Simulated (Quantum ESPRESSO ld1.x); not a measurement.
The californium ion Cf+, configuration [Rn] 5f10 7s1.

Method: scalar-relativistic Kohn-Sham, LDA (Slater exchange, Perdew-Zunger correlation), spin-polarised, spherical densities, point nucleus, Latter tail correction; open shells are filled with parallel spins first; computed with ld1.x of Quantum ESPRESSO 7.5.

Energy parts (eV):
part                      energy
electron-nucleus      -2299871.9
Hartree                 329780.4
exchange-correlation    -13997.2

Orbitals (lengths in bohr, moments of r in powers of bohr; r(90%) holds 90 % of the orbital's charge):
orbital  occ.  eigenvalue (eV)  r(90%)      <r>
1s up       1      -135744.337  0.0231  0.01237
1s down     1      -135744.330  0.0231  0.01237
2s up       1       -26020.637  0.0814  0.05192
2s down     1       -26020.601  0.0814  0.05192
2p up       3       -21068.815  0.0809  0.04937
2p down     3       -21068.781  0.0809  0.04937
3s up       1        -6704.887   0.197   0.1342
3s down     1        -6704.394   0.197   0.1342
3p up       3        -5352.267   0.210   0.1401
3p down     3        -5351.752   0.210   0.1401
3d up       5        -4299.617   0.198   0.1279
3d down     5        -4299.196   0.198   0.1279
4s up       1        -1773.873   0.413   0.2888
4s down     1        -1773.506   0.413   0.2888
4p up       3        -1333.713   0.453   0.3142
4p down     3        -1333.371   0.453   0.3142
4d up       5         -933.329   0.479   0.3249
4d down     5         -932.953   0.479   0.3248
4f up       7         -522.995   0.485   0.3157
4f down     7         -522.476   0.485   0.3157
5s up       1         -410.675   0.830   0.5886
5s down     1         -409.142   0.829   0.5880
5p up       3         -270.315   0.948   0.6672
5p down     3         -268.421   0.947   0.6664
5d up       5         -134.737    1.12   0.7736
5d down     5         -132.571    1.12   0.7727
5f up       7          -12.454    1.93    1.187
5f down     3          -10.412    2.01    1.221
6s up       1          -64.772    1.85    1.297
6s down     1          -62.838    1.86    1.303
6p up       3          -32.278    2.40    1.650
6p down     3          -30.850    2.43    1.667
7s up       1          -11.346    5.44    3.731
7s down     0          -11.076    5.56    3.816

The highest occupied level is 5f down at -10.412 eV. The configuration is held as typed, so some empty levels lie below it. Spin moment in Bohr magnetons: 5. Summed over all electrons, <r^2> = 70.89 bohr^2, which gives a Langevin (diamagnetic) susceptibility term of -56.1 x 10^-6 cm^3/mol. For comparison, the ionisation energy in NIST's Atomic Spectra Database is 12.0 eV (semi-empirical). In exact Kohn-Sham theory the highest level is minus the ionisation energy, but local and semilocal functionals leave it too shallow, through self-interaction and a potential that decays too fast; potentials with the right tail come closer. The density falls to 0.001 e/bohr^3 at r = 4.49 bohr.

Beside tabulated values, note that scalar-relativistic runs lack spin-orbit coupling.

Timing: the run behind this took 1.3 s of wall time on one thread (processor not recorded).
